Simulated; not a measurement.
Born–Oppenheimer molecular dynamics of Br + CH2O (5 atoms, charge -1, multiplicity 1). It starts from a relaxed structure.

These are results of RKS B3LYP-D4/def2-SVP, not measurements.

```json
{
  "ensemble": "NVT, Nosé–Hoover chain",
  "time step": "0.5 fs",
  "steps asked": "300",
  "set temperature": "700 K",
  "thermostat": "time constant 50 fs, chain length 5",
  "masses": "H 2.014 u",
  "seed": "389915"
}
```

Frames 5 fs apart, positions in Å, forces in eV/Å.

Velocities at 80.0 fs (Å/ps):

```
Br 0.11 0.11 1.28
C -6.64 -8.01 -2.29
O 4.28 3.00 -1.10
H 6.23 -13.09 -11.98
H -5.03 32.73 -16.26
```

```xyz
5
Properties=species:S:1:pos:R:3:forces:R:3 time_fs=80.0 energy_less_start_eV=0.232 T=722
Br 0.204 0.045 -2.358 0.00 -0.01 -0.20
C -0.035 0.011 0.492 -1.27 2.53 0.21
O -1.018 -0.389 1.072 -0.83 0.52 0.35
H 0.711 -0.659 0.271 2.77 -1.92 -0.91
H 0.240 1.112 0.213 -0.67 -1.13 0.55
5
Properties=species:S:1:pos:R:3:forces:R:3 time_fs=85.0 energy_less_start_eV=0.307 T=587
Br 0.204 0.045 -2.352 -0.05 -0.01 -0.38
C -0.058 -0.004 0.472 3.60 1.16 -1.74
O -1.010 -0.374 1.073 -1.94 -0.40 1.05
H 0.823 -0.764 0.181 -1.22 1.51 0.43
H 0.173 1.162 0.172 -0.39 -2.26 0.64
5
Properties=species:S:1:pos:R:3:forces:R:3 time_fs=90.0 energy_less_start_eV=0.259 T=764
Br 0.205 0.046 -2.347 -0.05 0.02 -0.42
C -0.029 -0.003 0.427 -1.13 -4.05 1.61
O -1.023 -0.361 1.085 1.47 0.12 -0.93
H 0.840 -0.733 0.126 -1.12 1.14 0.59
H 0.066 1.000 0.193 0.84 2.76 -0.85
5
Properties=species:S:1:pos:R:3:forces:R:3 time_fs=95.0 energy_less_start_eV=0.351 T=560
Br 0.205 0.046 -2.342 -0.03 -0.08 -0.50
C -0.021 -0.050 0.406 -4.88 3.76 2.10
O -1.019 -0.348 1.087 1.52 -0.81 -0.82
H 0.778 -0.613 0.119 2.70 -2.48 -0.69
H 0.037 1.042 0.145 0.69 -0.39 -0.08
5
Properties=species:S:1:pos:R:3:forces:R:3 time_fs=100.0 energy_less_start_eV=0.400 T=461
Br 0.205 0.047 -2.340 -0.07 -0.08 -0.67
C -0.076 -0.052 0.416 4.40 3.12 -2.38
O -0.998 -0.348 1.081 -2.43 -1.68 1.63
H 0.892 -0.677 0.080 -1.81 0.52 0.85
H 0.086 1.097 0.076 -0.10 -1.88 0.57
5
Properties=species:S:1:pos:R:3:forces:R:3 time_fs=105.0 energy_less_start_eV=0.250 T=866
Br 0.205 0.047 -2.339 -0.09 -0.01 -0.62
C -0.071 0.000 0.394 1.50 -3.44 0.85
O -1.003 -0.368 1.091 0.05 0.30 -0.41
H 0.853 -0.712 0.120 -1.49 0.98 0.62
H 0.133 0.976 0.059 0.03 2.16 -0.44
5
Properties=species:S:1:pos:R:3:forces:R:3 time_fs=110.0 energy_less_start_eV=0.399 T=506
Br 0.205 0.047 -2.341 -0.04 -0.09 -0.55
C -0.040 0.008 0.385 -4.48 0.88 2.67
O -1.010 -0.386 1.098 1.68 1.59 -1.68
H 0.688 -0.676 0.219 3.24 -2.36 -0.93
H 0.176 1.035 0.013 -0.40 -0.03 0.48
5
Properties=species:S:1:pos:R:3:forces:R:3 time_fs=115.0 energy_less_start_eV=0.345 T=657
Br 0.205 0.047 -2.343 -0.06 -0.06 -0.56
C -0.068 0.009 0.420 2.29 -0.11 -0.50
O -0.997 -0.382 1.083 -1.09 0.76 0.17
H 0.768 -0.794 0.244 -0.47 1.55 -0.19
H 0.179 1.127 0.010 -0.68 -2.14 1.08
5
Properties=species:S:1:pos:R:3:forces:R:3 time_fs=120.0 energy_less_start_eV=0.278 T=842
Br 0.204 0.046 -2.348 -0.05 0.01 -0.43
C -0.063 0.010 0.451 3.51 -2.77 -0.79
O -1.000 -0.368 1.069 -2.45 -0.41 1.33
H 0.845 -0.789 0.240 -1.32 1.84 0.26
H 0.113 1.012 0.118 0.31 1.33 -0.37
5
Properties=species:S:1:pos:R:3:forces:R:3 time_fs=125.0 energy_less_start_eV=0.258 T=909
Br 0.203 0.046 -2.354 0.03 -0.06 -0.24
C -0.003 -0.032 0.471 -4.47 2.40 1.41
O -1.032 -0.358 1.072 1.05 -0.64 -0.31
H 0.811 -0.608 0.254 2.74 -2.38 -0.57
H 0.073 1.020 0.199 0.65 0.69 -0.28
5
Properties=species:S:1:pos:R:3:forces:R:3 time_fs=130.0 energy_less_start_eV=0.286 T=840
Br 0.203 0.045 -2.361 0.03 -0.06 -0.14
C -0.004 -0.046 0.512 -0.50 2.87 -0.29
O -1.052 -0.358 1.073 1.67 -0.89 -0.53
H 0.975 -0.605 0.232 -1.48 -0.09 0.63
H 0.109 1.115 0.242 0.27 -1.83 0.33
5
Properties=species:S:1:pos:R:3:forces:R:3 time_fs=135.0 energy_less_start_eV=0.351 T=677
Br 0.202 0.045 -2.368 0.01 0.04 -0.05
C -0.024 -0.004 0.550 2.40 -1.24 -0.77
O -1.051 -0.370 1.066 0.21 -0.58 0.11
H 1.036 -0.652 0.265 -2.68 0.89 0.94
H 0.177 1.039 0.315 0.06 0.89 -0.22
```

Of the whole run (150 fs, mean temperature of the second half 738 K): The conserved energy stayed within 0.8 meV per atom of its start (net change 0.65 meV per atom), so the integration is sound. A run of 0.15 ps of so small a system gives no equilibrium averages. Limits of this set-up: an anion without diffuse functions, the dipole of an ion depends on the origin.

Time of the run: 6.7 min on 1 thread of Arm Neoverse V1, on a shared host, peak memory 0.29 GiB.
